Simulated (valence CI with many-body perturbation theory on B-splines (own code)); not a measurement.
# Er35+: what the settings do

Computed by relativistic CI+MBPT: five valence electrons over a frozen Dirac-Fock core [Ar] 3d10, radial functions for each j: 6 s, 6 p, 5 d, 3 f, 1 g, with the one-electron correlation potential Σ1, the two-electron term Σ2, the three-electron term Σ3, Breit, model QED; selected CI, second order for the rest, scaled by the run's own slope (own B-spline code, finite nucleus).

No measured spectrum was set against this ion. As an estimate, large intervals hold to a few tenths of a per cent, small ones and those within an open d or f shell to about a per cent. Among the levels kept, up to 340 cm⁻¹ of a level comes from second order outside the variational space, and about a tenth of that is noise between levels of different J, which matters for small intervals.

The reference run has the lowest level (4s^2 4p1/2^2 4p3/2) J=3/2 and an ionisation energy of 1517.73 eV. Its largest variational space holds 10000 state functions.

Levels are named by their leading jj configuration (3d3/2^4 stands for four electrons in 3d with j = 3/2), which in mixed levels can hold well under half, so a name can repeat and another be missing. Letters in brackets count levels of one name in rising energy.

Changed runs:
A. core polarisation of operators on → off
B. hole-hole ladder in Σ2 on → off
C. logarithmic knot step 0.27 → 0.33
D. correlating orbitals by l 3 3 3 2 1 → 0 0 0 0 0 (bad on purpose)

Excitation energies of the reference run in cm⁻¹, and shifts in cm⁻¹:

| Level | Reference | A | B | C | D |
| --- | --- | --- | --- | --- | --- |
| (4s^2 4p1/2 4p3/2^2) J=3/2 | 442506 | 0 | -65 | -1.7 | -438 |
| (4s^2 4p1/2 4p3/2^2) J=5/2 | 481403 | 0 | -25 | -1.7 | +165 |
| (4s^2 4p1/2 4p3/2^2) J=1/2 | 530132 | 0 | +34 | -1.6 | +573 |
| (4s^2 4p3/2^3) J=3/2 | 979305 | 0 | -23 | -3.3 | +203 |
| (4s^2 4p1/2^2 4d3/2) J=3/2 | 1063820 | 0 | -29 | -2.7 | +386 |
| (4s 4p1/2^2 4p3/2^2) J=5/2 | 1090830 | 0 | -79 | -3.6 | -745 |
| (4s 4p1/2^2 4p3/2^2) J=1/2 | 1216290 | 0 | +22 | -3.6 | +230 |
| (4s^2 4p1/2^2 4d5/2) J=5/2 | 1237200 | 0 | -15 | -2.9 | +944 |
| (4s 4p1/2^2 4p3/2^2) J=3/2 | 1237540 | 0 | +2.6 | -3.7 | +360 |
| (4s^2 4p1/2 4p3/2 4d3/2) J=3/2 [a] | 1504870 | 0 | -92 | -4.4 | -245 |
| (4s^2 4p1/2 4p3/2 4d3/2) J=5/2 [a] | 1508830 | 0 | -85 | -4.3 | +47 |
| (4s^2 4p1/2 4p3/2 4d3/2) J=1/2 [a] | 1510720 | 0 | -89 | -4.4 | -255 |
| Ionisation energy (eV) | 1517.73 | 0 | -0.031 | -0.0016 | -0.22 |

No effect on these energies: A.

Cost: 5 timed runs behind this took 25 to 46 s of wall time each (median 43 s), on one thread of Intel Xeon Platinum 8124M (Skylake/Cascade Lake). The hosts were shared with other jobs.
